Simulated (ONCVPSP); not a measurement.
Pseudopotential generation for Pa (Z = 91): ONCV, PBE, scalar-relativistic.

```json
{"Element": "protactinium", "Generator": "ONCVPSP 4.0.1", "Type": "optimised norm-conserving Vanderbilt (ONCV)", "Functional": "PBE", "Relativity": "scalar-relativistic", "Frozen core": "[Xe] 4f14 5d10", "Valence charge": "13", "Reference configuration": "5f2 6s2 6p6 6d1 7s2", "Partial waves": "6s+7s: rc 2.85 bohr, ncon 4, nbas 9, qcut 4.2 1/bohr, 2 projectors; 6p: rc 2.25 bohr, ncon 5, nbas 10, qcut 6.3 1/bohr, 2 projectors, debl 2.7 Ha; 6d: rc 3.15 bohr, ncon 5, nbas 8, qcut 3 1/bohr, 1 projector; 5f: rc 1.35 bohr, ncon 4, nbas 8, qcut 9 1/bohr, 1 projector", "Local potential": "polynomial inside 1.20 bohr (lpopt 5, dvloc0 0 Ha)", "Core correction": "none"}
```

Is a potential produced?

No. ONCVPSP 4.0.1 stopped with "oncvpsp: lschvkbb ERROR 2 1 100": the bound-state solver with the separable projectors failed.

Time and hardware: the ONCVPSP run behind this lasted 1.5 s of wall time on one thread (processor not recorded).
